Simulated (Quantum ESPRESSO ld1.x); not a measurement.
Fm86+, configuration [Ne] 3s2 3p2.

All-electron calculation, Dirac Kohn-Sham, PBEsol, spin-unpolarised, spherical densities, point nucleus; open shells are shared between the two j in proportion to 2j + 1. Program: ld1.x of Quantum ESPRESSO 7.5.

Energy parts (eV):
part                    energy
total                  -660735
kinetic                 921038
electron-nucleus      -1621398
Hartree                  46063
exchange-correlation     -6439

Orbitals (lengths in bohr, moments of r in powers of bohr; r(90%) holds 90 % of the orbital's charge):
orbital	occ.	eigenvalue (eV)	r(90%)	<r>	small-component weight
1s1/2	2	-151386	0.0224	0.01196	1.56e-01
2s1/2	2	-35957.3	0.0778	0.04888	3.81e-02
2p1/2	2	-35145.6	0.0668	0.03906	3.80e-02
2p3/2	4	-29155.8	0.0813	0.05012	3.12e-02
3s1/2	2	-14452.8	0.178	0.1211	1.50e-02
3p1/2	0.666667	-14162.7	0.170	0.1123	1.49e-02
3p3/2	1.33333	-12514.4	0.192	0.1290	1.30e-02

The highest occupied level is 3p3/2 at -12514.4 eV. Summed over all electrons, <r^2> = 0.09184 bohr^2, which gives a Langevin (diamagnetic) susceptibility term of -0.0727 x 10^-6 cm^3/mol. The density falls to 0.001 e/bohr^3 at r = 0.40 bohr.

The run behind this took 0.59 s of wall time on one thread (processor not recorded).
